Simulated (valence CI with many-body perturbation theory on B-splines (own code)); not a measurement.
**E1 line list for Lv103+**

Method: valence CI with perturbative core correlation (CI+MBPT): three valence electrons over a frozen Dirac-Fock core [Ne], radial functions for each j: 11 s, 11 p, 10 d, 8 f, 5 g, 2 h, with the one-electron correlation potential Σ1 (screened to all orders), the two-electron term Σ2, the three-electron term Σ3, Breit, model QED; selected single and double excitations, second order for the rest, scaled by the run's own slope (own B-spline code, finite nucleus).

The last digits are not significant, and no measured levels were compared; by estimate large intervals hold to a few tenths of a per cent, small ones and those within an open d or f shell to about a per cent. The start configuration was taken from a lighter ion of the sequence.

Lines 151 to 200 of 568 in falling wavelength, among levels below 13751 eV, chosen from the strongest by gf and those to the six lowest levels. Wavelengths and rates use the calculated energies. Electric multipoles are in the length gauge, E1 and E2 with the static RPA response of the core. Weak lines are less certain than strong ones. Lines between different terms over intervals too small for the method are left out, as are lines whose strength nearly cancels. The highest levels of a list are the least certain.

Levels are named by their leading jj configuration (3d3/2^4 stands for four electrons in 3d with j = 3/2), which in mixed levels can hold well under half, so a name can repeat and another be missing. Letters in brackets count levels of one name in rising energy.

```csv
λ vac (Å),Upper,Lower,A (s⁻¹),S (a.u.) with core polarisation,S without
7.579,(3s 3p1/2 4p3/2) J=3/2 [a],(3s 3p1/2 4s) J=1/2 [a],4.89e+13,4.20e-02,4.21e-02
7.571,(3s^2 4p3/2) J=3/2,(3s^2 4s) J=1/2,5.17e+13,4.43e-02,4.44e-02
7.545,(3s 3p1/2 4p3/2) J=3/2 [b],(3s 3p1/2 4s) J=3/2,2.33e+13,1.98e-02,1.98e-02
7.544,(3s^2 4d3/2) J=3/2,(3s^2 4p1/2) J=1/2,4.81e+13,4.07e-02,4.08e-02
7.541,(3p1/2^2 4d3/2) J=3/2,(3p1/2^2 4p1/2) J=1/2,3.81e+13,3.23e-02,3.24e-02
7.497,(3s 3p1/2 4d3/2) J=5/2,(3s 3p1/2 4p1/2) J=3/2,4.73e+13,5.90e-02,5.92e-02
7.497,(3s 3p1/2 4d3/2) J=3/2 [a],(3s 3p1/2 4p1/2) J=1/2 [a],4.65e+13,3.87e-02,3.88e-02
7.469,(3s 3p1/2 4d3/2) J=3/2 [b],(3s 3p1/2 4p1/2) J=3/2,2.27e+13,1.86e-02,1.87e-02
7.374,(3s 3p1/2 4f5/2) J=3/2,(3p1/2^2 4p1/2) J=1/2,1.11e+13,8.79e-03,8.81e-03
3.654,(3s^2 3p3/2) J=3/2,(3s 3p1/2^2) J=1/2,1.94e+11,1.87e-05,1.89e-05
3.121,(3p3/2 3d3/2 3d5/2) J=9/2 [a],(3s 3d3/2 3d5/2) J=7/2 [b],1.35e+13,2.02e-03,2.04e-03
3.120,(3p3/2^2 3d5/2) J=7/2,(3s 3p3/2 3d5/2) J=5/2 [b],6.51e+13,7.80e-03,7.88e-03
3.115,(3p3/2^2 3d3/2) J=3/2 [a],(3s 3p3/2 3d3/2) J=1/2 [c],2.07e+13,1.23e-03,1.25e-03
3.112,(3p3/2 3d3/2 3d5/2) J=7/2 [a],(3s 3d3/2 3d5/2) J=7/2 [b],2.63e+13,3.13e-03,3.16e-03
3.109,(3s 3p1/2 3p3/2) J=3/2 [a],(3s^2 3p1/2) J=1/2,2.75e+12,1.63e-04,1.65e-04
3.107,(3s 3p3/2 3d3/2) J=5/2 [a],(3s^2 3d3/2) J=3/2,1.83e+13,1.62e-03,1.64e-03
3.105,(3p3/2 3d3/2 3d5/2) J=3/2 [a],(3s 3d3/2 3d5/2) J=3/2 [b],4.81e+13,2.84e-03,2.87e-03
3.104,(3p3/2 3d3/2 3d5/2) J=5/2 [b],(3s 3d3/2 3d5/2) J=3/2 [b],2.58e+13,2.29e-03,2.31e-03
3.103,(3p3/2^2 3d3/2) J=1/2,(3s 3p3/2 3d3/2) J=1/2 [c],1.26e+14,3.73e-03,3.77e-03
3.100,(3p1/2 3p3/2 3d5/2) J=7/2 [a],(3s 3p1/2 3d5/2) J=5/2 [b],1.25e+13,1.47e-03,1.48e-03
3.100,(3s 3p3/2 3d5/2) J=5/2 [a],(3s^2 3d5/2) J=5/2,3.92e+13,3.46e-03,3.49e-03
3.099,(3p3/2^2 3d5/2) J=1/2,(3s 3p3/2 3d5/2) J=3/2 [b],1.11e+14,3.25e-03,3.28e-03
3.094,(3p3/2 3d3/2 3d5/2) J=5/2 [a],(3s 3d3/2 3d5/2) J=5/2 [b],1.11e+14,9.76e-03,9.86e-03
3.092,(3p3/2^2 3d5/2) J=7/2,(3s 3p3/2 3d5/2) J=7/2 [b],6.29e+13,7.34e-03,7.41e-03
3.092,(3s 3p3/2^2) J=5/2,(3s^2 3p3/2) J=3/2,7.44e+13,6.51e-03,6.58e-03
3.092,(3p3/2^2 3d3/2) J=7/2,(3s 3p3/2 3d3/2) J=5/2 [b],3.77e+14,4.40e-02,4.44e-02
3.092,(3p3/2^2 3d5/2) J=9/2,(3s 3p3/2 3d5/2) J=7/2 [b],2.29e+14,3.34e-02,3.37e-02
3.090,(3p3/2 3d3/2 3d5/2) J=9/2 [a],(3s 3d3/2 3d5/2) J=7/2 [a],1.35e+14,1.96e-02,1.98e-02
3.089,(3p3/2^2 3d3/2) J=3/2 [a],(3s 3p3/2 3d3/2) J=3/2 [b],6.63e+13,3.86e-03,3.90e-03
3.089,(3p1/2 3p3/2^2) J=3/2,(3s 3p1/2 3p3/2) J=1/2,1.19e+14,6.94e-03,7.00e-03
3.088,(3p1/2 3p3/2 3d5/2) J=3/2 [a],(3s 3p1/2 3d5/2) J=3/2,8.99e+13,5.22e-03,5.27e-03
3.087,(3p3/2 3d3/2 3d5/2) J=7/2 [b],(3s 3d3/2 3d5/2) J=7/2 [b],1.10e+14,1.28e-02,1.29e-02
3.087,(3p3/2 3d3/2 3d5/2) J=11/2,(3s 3d3/2 3d5/2) J=9/2,3.31e+14,5.77e-02,5.83e-02
3.087,(3p3/2 3d3/2 3d5/2) J=7/2 [b],(3s 3d3/2 3d5/2) J=5/2 [b],1.43e+14,1.66e-02,1.67e-02
3.086,(3p3/2 3d3/2^2) J=7/2,(3s 3d3/2^2) J=5/2,3.91e+14,4.53e-02,4.58e-02
3.085,(3p3/2 3d3/2^2) J=5/2,(3s 3d3/2^2) J=5/2,5.65e+13,4.91e-03,4.96e-03
3.085,(3p1/2 3p3/2 3d5/2) J=7/2 [a],(3s 3p1/2 3d5/2) J=7/2,1.56e+13,1.81e-03,1.83e-03
3.084,(3p3/2^2 3d5/2) J=1/2,(3s 3p3/2 3d5/2) J=1/2,4.95e+13,1.43e-03,1.45e-03
3.082,(3p1/2 3p3/2^2) J=5/2,(3s 3p1/2 3p3/2) J=3/2 [b],6.54e+13,5.67e-03,5.72e-03
3.082,(3p1/2 3p3/2 3d3/2) J=5/2 [b],(3s 3p1/2 3d3/2) J=3/2 [b],1.34e+14,1.16e-02,1.17e-02
3.082,(3p1/2 3p3/2 3d5/2) J=5/2 [a],(3s 3p1/2 3d5/2) J=5/2 [b],6.68e+13,5.79e-03,5.85e-03
3.082,(3p3/2 3d3/2 3d5/2) J=5/2 [c],(3s 3d3/2 3d5/2) J=3/2 [b],7.42e+13,6.43e-03,6.50e-03
3.081,(3s 3p3/2 3d5/2) J=3/2 [a],(3s^2 3d5/2) J=5/2,2.53e+13,1.46e-03,1.48e-03
3.080,(3p3/2^2 3d3/2) J=5/2,(3s 3p3/2 3d3/2) J=3/2 [b],2.40e+14,2.08e-02,2.10e-02
3.080,(3p1/2 3p3/2 3d5/2) J=9/2,(3s 3p1/2 3d5/2) J=7/2,7.68e+13,1.11e-02,1.12e-02
3.080,(3s 3p1/2 3d3/2) J=3/2 [a],(3s 3p1/2^2) J=1/2,2.12e+12,1.22e-04,1.23e-04
3.078,(3p1/2 3p3/2 3d3/2) J=5/2 [a],(3s 3p1/2 3d3/2) J=5/2,3.79e+13,3.28e-03,3.31e-03
3.078,(3p3/2^2 3d3/2) J=1/2,(3s 3p3/2 3d3/2) J=3/2 [b],4.38e+13,1.26e-03,1.27e-03
3.076,(3p3/2 3d3/2 3d5/2) J=7/2 [b],(3s 3d3/2 3d5/2) J=9/2,3.82e+13,4.40e-03,4.44e-03
3.075,(3p3/2 3d3/2 3d5/2) J=3/2 [b],(3s 3d3/2 3d5/2) J=3/2 [b],6.09e+13,3.49e-03,3.53e-03
```

A run of the calculation behind this took 74 s (wall time) on one thread of Arm Neoverse V1. The host was shared with other jobs.
